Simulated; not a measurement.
Coupled-cluster run, C3H5BrO, SMILES `C/C(O)=C/Br`.

```yaml
crystal:
  periodic: [false, false, false]
  atoms:
    - {symbol: C, position_ang: [-0.740354, -0.459443, 1.033233]}
    - {symbol: C, position_ang: [0.146370, 0.181382, 0.027783]}
    - {symbol: O, position_ang: [0.807815, 1.243300, 0.518478]}
    - {symbol: C, position_ang: [0.261571, -0.263103, -1.223898]}
    - {symbol: Br, position_ang: [1.404907, 0.594546, -2.453169]}
    - {symbol: H, position_ang: [-1.474463, 0.263854, 1.397375]}
    - {symbol: H, position_ang: [-0.150981, -0.792135, 1.891511]}
    - {symbol: H, position_ang: [-1.263518, -1.314266, 0.607751]}
    - {symbol: H, position_ang: [1.363497, 1.609846, -0.185413]}
    - {symbol: H, position_ang: [-0.271744, -1.115281, -1.610749]}
basis:
  gaussian: {orbitals: def2-SVP}
correlation: {method: ccsd_t}
```

```sh
$ dft run in.yaml --threads 4 --pin off --events-out ev --progress --plain --max-ram 10444MiB
```

Log, shortened:

```
Functional definition: HF
1131 factors; integrals over basis functions are off by at most 1.1e-3 eV
mean field evaluation 1: about -75191.0774 eV, gradient 3.1e1 eV
mean field evaluation 2: about -75191.1774 eV, gradient 3.1e1 eV
mean field evaluation 4: about -75193.5583 eV, gradient 4.1e0 eV
mean field evaluation 8: about -75193.6070 eV, gradient 2.7e-4 eV
mean field -75193.60695222 eV, -2763.3140874367 hartree, gradient 3.1e-6 eV, S^2 0.000000; 0 other end points of the search recorded, 0 dependent functions left out
13 core orbitals not correlated: weight in the atoms' cores, before any rotation towards them, 1.000 or more for the frozen orbitals, at most 0.000 for the correlated occupied ones
reference -75193.60695222 eV, -2763.3140874367 hartree; 20, 20 occupied and 80, 80 virtual orbitals, 1131 factors
second order -22.43315150 eV of doubles, -0.00000000 eV of singles
cycle   1  -22.71082089 eV  change   -2.8e-1 eV  update   1.0e-1
cycle   2  -23.24067153 eV  change   -5.3e-1 eV  update   3.1e-2
cycle   3  -23.36773453 eV  change   -1.3e-1 eV  update   1.6e-2
cycle   4  -23.36122234 eV  change    6.5e-3 eV  update   4.2e-3
cycle   5  -23.36121801 eV  change    4.3e-6 eV  update   1.6e-3
cycle   6  -23.36170188 eV  change   -4.8e-4 eV  update   4.7e-4
cycle   7  -23.36126142 eV  change    4.4e-4 eV  update   1.4e-4
cycle   8  -23.36123629 eV  change    2.5e-5 eV  update   5.6e-5
cycle   9  -23.36125321 eV  change   -1.7e-5 eV  update   1.9e-5
perturbative correction -0.70665151 eV, -0.0259689639 hartree
Total energy: -75217.67485693 eV, -2764.1985666211 hartree
```

Run time 9.5 s (4 threads of an Arm Neoverse V1 on a shared host); peak host memory 0.61 GiB.

Correlation energy per correlated electron: -0.602 eV. T1 diagnostic: 0.0102.
